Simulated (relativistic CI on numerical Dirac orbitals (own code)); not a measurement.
**Inner-shell lines of Sg⁸⁵⁺**

Method of calculation: Dirac-Coulomb-Breit CI, separate exchange-only KLI orbitals for each configuration, model QED (radiative potential, 1s self-energy scaled to tabulated hydrogen-like ionisation energies), unscaled Slater integrals (own radial code, finite nucleus).

CI space (outside the closed core 1s2 2s2 3s2 3p6): 2p6 3d3, 2p5 3d4, 2p5 3d3 4s. Levels of other configurations are missing.

The table holds the strongest lines. The upper levels have an inner-shell vacancy. Auger decay, open to those above the ionisation limit, is not computed, and radiative decays to configurations outside the model are missing too. Absolute energies can be off by a few tenths of a per cent, so close lines can change order. LS names give the leading component, which can be well under half, for lower levels too. Brackets number the levels in order of energy.

| E (eV) | Upper | Lower | A (s⁻¹) | gA (s⁻¹) |
| --- | --- | --- | --- | --- |
| 19288.1 | 2p5 3d4 4F°_9/2 [131] | 2p6 3d3 2G_9/2 [17] | 6.74e+15 | 6.74e+16 |
| 19288.5 | 2p5 3d4 2F°_5/2 [125] | 2p6 3d3 2D_3/2 [16] | 6.51e+15 | 3.91e+16 |
| 19288.9 | 2p5 3d4 2F°_5/2 [34] | 2p6 3d3 2D_3/2 [1] | 1.02e+16 | 6.14e+16 |
| 19290.6 | 2p5 3d4 2G°_9/2 [116] | 2p6 3d3 2F_7/2 [14] | 3.49e+15 | 3.49e+16 |
| 19291.3 | 2p5 3d4 2D°_3/2 [127] | 2p6 3d3 2D_3/2 [16] | 8.39e+15 | 3.36e+16 |
| 19293.5 | 2p5 3d4 2D°_3/2 [35] | 2p6 3d3 2D_3/2 [1] | 1.10e+16 | 4.39e+16 |
| 19294.9 | 2p5 3d4 2F°_7/2 [118] | 2p6 3d3 2F_7/2 [14] | 4.08e+15 | 3.27e+16 |
| 19296.9 | 2p5 3d4 2H°_11/2 [110] | 2p6 3d3 2H_11/2 [11] | 8.90e+15 | 1.07e+17 |
| 19297.2 | 2p5 3d4 2D°_5/2 [134] | 2p6 3d3 2D_5/2 [19] | 6.76e+15 | 4.06e+16 |
| 19297.7 | 2p5 3d4 2G°_7/2 [73] | 2p6 3d3 2G_7/2 [5] | 9.61e+15 | 7.69e+16 |
| 19298.8 | 2p5 3d4 2G°_7/2 [71] | 2p6 3d3 2H_9/2 [4] | 7.76e+15 | 6.21e+16 |
| 19299.3 | 2p5 3d4 2D°_5/2 [82] | 2p6 3d3 2D_5/2 [7] | 1.18e+16 | 7.10e+16 |
| 19300.3 | 2p5 3d4 2F°_5/2 [76] | 2p6 3d3 2G_7/2 [5] | 9.44e+15 | 5.67e+16 |
| 19301.0 | 2p5 3d4 2G°_9/2 [108] | 2p6 3d3 4F_9/2 [9] | 8.66e+15 | 8.66e+16 |
| 19303.1 | 2p5 3d4 2H°_9/2 [75] | 2p6 3d3 2H_9/2 [4] | 9.40e+15 | 9.40e+16 |
| 19305.2 | 2p5 3d4 4D°_5/2 [106] | 2p6 3d3 4F_7/2 [8] | 7.44e+15 | 4.46e+16 |
| 19308.1 | 2p5 3d4 4P°_5/2 [117] | 2p6 3d3 4P_5/2 [13] | 7.11e+15 | 4.26e+16 |
| 19308.3 | 2p5 3d4 4G°_5/2 [68] | 2p6 3d3 4F_5/2 [2] | 6.49e+15 | 3.89e+16 |
| 19309.8 | 2p5 3d4 2P°_3/2 [136] | 2p6 3d3 2D_5/2 [19] | 8.80e+15 | 3.52e+16 |
| 19316.3 | 2p5 3d4 2D°_5/2 [124] | 2p6 3d3 2F_7/2 [14] | 8.34e+15 | 5.00e+16 |
| 19317.8 | 2p5 3d4 2G°_9/2 [120] | 2p6 3d3 2H_11/2 [11] | 1.04e+16 | 1.04e+17 |
| 19325.7 | 2p5 3d4 2F°_7/2 [133] | 2p6 3d3 2G_9/2 [17] | 1.13e+16 | 9.07e+16 |
| 26804.7 | 2p5 3d4 2D°_5/2 [284] | 2p6 3d3 2D_5/2 [7] | 6.16e+15 | 3.70e+16 |
| 26815.8 | 2p5 3d4 2H°_9/2 [279] | 2p6 3d3 2H_9/2 [4] | 4.67e+15 | 4.67e+16 |
| 26822.2 | 2p5 3d4 2G°_7/2 [280] | 2p6 3d3 2G_7/2 [5] | 4.03e+15 | 3.22e+16 |
| 26835.4 | 2p5 3d4 2H°_11/2 [299] | 2p6 3d3 2H_11/2 [11] | 8.16e+15 | 9.79e+16 |
| 26843.6 | 2p5 3d4 2F°_7/2 [283] | 2p6 3d3 2H_9/2 [4] | 8.49e+15 | 6.79e+16 |
| 26845.4 | 2p5 3d4 2G°_7/2 [297] | 2p6 3d3 4F_9/2 [9] | 6.44e+15 | 5.15e+16 |
| 26848.1 | 2p5 3d4 2H°_11/2 [299] | 2p6 3d3 4F_9/2 [9] | 3.24e+15 | 3.89e+16 |
| 26848.3 | 2p5 3d4 4F°_9/2 [320] | 2p6 3d3 2G_9/2 [17] | 6.53e+15 | 6.53e+16 |
| 26851.4 | 2p5 3d4 2H°_11/2 [321] | 2p6 3d3 2G_9/2 [17] | 7.49e+15 | 8.99e+16 |
| 26855.6 | 2p5 3d4 2F°_7/2 [331] | 2p6 3d3 2D_5/2 [19] | 6.93e+15 | 5.54e+16 |
| 26856.3 | 2p5 3d4 2F°_7/2 [322] | 2p6 3d3 2G_9/2 [17] | 4.33e+15 | 3.47e+16 |
| 26857.7 | 2p5 3d4 2D°_5/2 [332] | 2p6 3d3 2D_5/2 [19] | 6.46e+15 | 3.87e+16 |
| 26867.5 | 2p5 3d4 2G°_9/2 [305] | 2p6 3d3 2H_11/2 [11] | 4.60e+15 | 4.60e+16 |

Timing: the run behind this took 0.72 s (wall time) on one thread (processor not recorded).
